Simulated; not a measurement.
Reactions of `ClC1C[SiH2]1`.

Calculated with an electronic-structure code (gas phase, PBE0-D4/def2-TZVP geometries, no zero-point term in ΔE). CCSD(T)/CBS adds triple-zeta CCSD(T) − MP2 to the extrapolated MP2 energy (def2 sets, frozen cores). This one scheme is used for every species, atoms too. Open shells (•) are unrestricted, without spin–orbit coupling. Spin–orbit coupling would lower the free atoms: a little for C, Cl, Si. Each species was taken in one conformer, which may not be the lowest.

Q: Order these by ΔE at CCSD(T)/CBS, lowest first. (An estimate is asked.)
A. `ClC1C[SiH2]1` → `Cl[SiH]1CC1`
B. `ClC1C[SiH2]1` + NH₃ → `NC1C[SiH2]1` + HCl
C. `ClC1C[SiH2]1` + `C[S][Al]([F])[Cl]` → `C[Si@H]1C[C@H]1Cl` + `[F][Al]([SH])[Cl]`
D. `ClC1C[SiH2]1` → `CC[Si]Cl`
E. `ClC1C[SiH2]1` → 2 C• + Cl• + 5 H• + Si•
F. `ClC1C[SiH2]1` → `C=C[SiH2]Cl`
G. `ClC1C[SiH2]1` + CH₃NH₂ → `CNC1C[SiH2]1` + HCl

A: F (-48.5 kcal/mol), A (-38.2 kcal/mol), D (-35.9 kcal/mol), C (-16.1 kcal/mol), G (-2.0 kcal/mol), B (+2.5 kcal/mol), E (+742.1 kcal/mol).

Largest T1 diagnostic: 0.012, for Si•.

Wall-clock times of runs on species here: PBE0-D4/def2-TZVP vibrational analysis (11 runs), 1.5 s to 3.7 min each. They ran on 2 to 4 threads of various AMD EPYC, Arm Neoverse and Intel Xeon processors (where recorded). Some shared hosts; development build.
